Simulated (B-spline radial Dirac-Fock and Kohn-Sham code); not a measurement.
At⁶⁺: non-radiative channels of the 4f5/2 vacancy

System: At⁶⁺, 1s2 2s2 2p6 3s2 3p6 3d10 4s2 4p6 4d10 4f14 5s2 5p6 5d10 6s1.

Input of the calculation (task.json; shells as n, l, electrons):

```json
{"items": [{
  "Z": 85,
  "q": 6,
  "cfg": [[1, 0, 2], [2, 0, 2], [2, 1, 6], [3, 0, 2], [3, 1, 6], [3, 2, 10], [4, 0, 2], [4, 1, 6], [4, 2, 10], [4, 3, 14], [5, 0, 2], [5, 1, 6], [5, 2, 10], [6, 0, 1]],
  "A": 210,
  "rrms": 5.5391,
  "do": ["binding", "quiet", "decay"],
  "holes": ["K", "L1", "L2", "L3", "M1", "M2", "M3", "M4", "M5", "N1", "N2", "N3", "N4", "N5", "N6", "N7"]
}]}
```

Command: `python xray_run.py task.json out`

These are calculated numbers from a radial B-spline solver; the model is independent-particle rates on relativistic LDA orbitals of the hole state (multipoles up to L = 3, Coulomb Auger matrix elements, transition energies from Dirac-Fock). Kinetic energies are configuration averages from the vacuum level; the two-hole energies are estimated from single-hole states.

| transition | kinetic energy (eV) | width (meV) | share (%) |
| --- | --- | --- | --- |
| N6-O4O4 | 29.11 | 32.6 | 38.1 |
| N6-O4O5 | 33.09 | 47.0 | 54.9 |
| N6-O5O5 | 37.47 | 4.15 | 4.8 |
| N6-O4P1 | 67.50 | 1.46 | 1.7 |
| N6-O5P1 | 71.62 | 0.344 | 0.4 |

The listed channels hold 100 % of the non-radiative rate. Summed by principal shells, of 0.0856 eV in all: NOO 97.9 %, NOP 2.1 %.
